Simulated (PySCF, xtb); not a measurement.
B(Cl)2(Me)(OH2) (CH5BCl2O), SMILES CB(Cl)Cl.O (of its parts, which are bonded in the computed structure), neutral, multiplicity 1.

Harmonic wavenumbers (cm⁻¹) from GFN2-xTB run with xtb at its own minimum, in rising order: 136, 169, 186, 207, 259, 263, 301, 407, 468, 491, 759, 761, 906, 956, 1010, 1395, 1402, 1485, 1488, 3040, 3043, 3053, 3389, 3394.

### Question
What does B3LYP-D3(BJ)/def2-SVP run with PySCF give at its own minimum? (Estimate from the structure and the level; the computed values follow.)

### Answer
190, 206, 208, 235, 294, 296, 319, 433, 531, 606, 726, 830, 900, 1020, 1077, 1344, 1440, 1442, 1585, 3030, 3114, 3116, 3660, 3743. Paired by order, the mean absolute difference is 69 cm⁻¹ and the zero-point energies are 41.4 and 43.4 kcal/mol.
